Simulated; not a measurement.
Reactions of GaH₆NSi (`N[SiH2][GaH2]`).

Calculated with an electronic-structure code (gas phase, PBE0-D4/def2-TZVP geometries, no zero-point term in ΔE). CCSD(T)/CBS is the MP2 limit (def2-TZVPP, def2-QZVPP) plus CCSD(T) − MP2 in def2-TZVPP, frozen cores. This one scheme is used for every species. Double bonds are as drawn, so ΔE can hold a change between cis and trans. Functionals use def2-TZVPP. def2 core potentials past Kr. For As, Ga, Ge, Zr outer-core shells are correlated without core-valence functions, which leaves a few kJ/mol of doubt a bond. Scalar relativity is left out up to krypton. One conformer a species, not always the lowest. Close contacts that the SMILES don't draw, and that count in the energies: Ga···Cl 2.52 Å in `B[CH](Cl)[GaH2]`.

| reaction | PBE-D4 (eV) |
| --- | --- |
| `N[SiH2][GaH2]` + `B/C=C/O` → `B/C=C\O[SiH2][GaH2]` + NH₃ | -0.11 |
| `N[SiH2][GaH2]` + `[NH2][GeH2][OH]` → `N[SiH2][O][GeH2][NH2]` + `[GaH3]` | -1.07 |
| `N[SiH2][GaH2]` + `C=C(C)[SiH3]` → `C[SiH](N)[GaH2]` + `C=C[SiH3]` | -0.32 |
| `N[SiH2][GaH2]` + `BCCl` → `B[CH](Cl)[GaH2]` + `N[SiH3]` | -0.34 |
| `N[SiH2][GaH2]` + `[SiH3][AsH2]` → `[GaH2][AsH2]` + `N[SiH2][SiH3]` | -0.23 |
| `N[SiH2][GaH2]` + `CN(C)C` → `C[SiH2]N` + `C[N](C)[GaH2]` | -1.03 |
| `N[SiH2][GaH2]` + `C[NH][Zr]([Cl])([Cl])[Cl]` → `CN[SiH2][GaH2]` + `[NH2][Zr]([Cl])([Cl])[Cl]` | 0.07 |
| `N[SiH2][GaH2]` + CH₃NH₂ → `CN[SiH2][GaH2]` + NH₃ | -0.06 |
| `N[SiH2][GaH2]` → `[GaH3]` + `N[SiH]` | 1.73 |
| `N[SiH2][GaH2]` + `O[SiH2]N[SiH2][SiH3]` → `[SiH3][SiH2][GaH2]` + `N[SiH2]N[SiH2]O` | -0.41 |

Task: Give the CCSD(T)/CBS values in the same order. (An estimate is asked.)

Result: Computed: -0.18, -1.28, -0.36, -0.38, -0.23, -1.18, 0.08, -0.06, 1.72, -0.44 eV.

Largest T1 diagnostic: 0.015, for `[NH2][Zr]([Cl])([Cl])[Cl]`.

Wall times of runs on species here (4 to 14 atoms): PBE0-D4/def2-TZVPP single point (27 runs), 0.46 to 17 s each on 2 to 4 threads, plus one NVIDIA H100 GPU for 4 of the runs; PBE0-D4/def2-TZVP vibrational analysis (22 runs), 7.5 s to 5.7 min each on 2 to 4 threads, plus one NVIDIA H100 GPU for 3 of the runs. They ran on various AMD EPYC, Arm Neoverse and Intel Xeon processors (where recorded). Some hosts and some GPUs were shared, and the program was a development build.
